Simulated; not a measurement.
Basis sets compared for Al(NCO)3 (AlC3N3O3). Total charge 0; singlet. Geometry PBE0-D4/def2-SVP. The program on 4 threads of AMD EPYC 7R43 on a shared host; times are rough, and most runs start from earlier orbitals.

```xyz
10

Al   -0.0008    0.0025   -0.0004
N     1.7175   -0.3132   -0.1676
C     2.8940   -0.5304   -0.2832
O     4.0348   -0.7411   -0.3952
N    -0.8534   -0.5258    1.4398
C    -1.4318   -0.8910    2.4282
O    -1.9929   -1.2449    3.3864
N    -0.8664    0.8452   -1.2735
C    -1.4619    1.4204   -2.1448
O    -2.0392    1.9782   -2.9897
```

Binding counts from free atoms (Al doublet, N quartet, C triplet, O triplet) in the same basis, without a counterpoise term.

| level | functions | energy (Eh) | HOMO (eV) | LUMO (eV) | binding per atom (eV) | wall time |
| --- | --- | --- | --- | --- | --- | --- |
| HF/STO-3G | 54 | -734.0717 | -8.32 | 6.37 | 2.85 | 0.3 s |
| HF/6-31G | 94 | -743.3723 | -12.11 | 1.25 | 2.69 | 0.65 s |
| PBE-D4/def2-SVP | 144 | -745.7593 | -7.23 | -2.22 | 6.04 | 4.4 s |
| PBE0-D4/def2-SVP | 144 | -745.7589 | -8.70 | -1.47 | 5.72 | 2 s |

(1) Estimate the rows for PBE-D4/def2-TZVP, PBE0-D4/def2-TZVP.

Results:

(1) 
| level | functions | energy (Eh) | HOMO (eV) | LUMO (eV) | binding per atom (eV) | wall time |
| --- | --- | --- | --- | --- | --- | --- |
| PBE-D4/def2-TZVP | 316 | -746.4253 | -7.43 | -2.37 | 5.94 | 3.2 s |
| PBE0-D4/def2-TZVP | 316 | -746.4231 | -8.84 | -1.58 | 5.63 | 6 s |
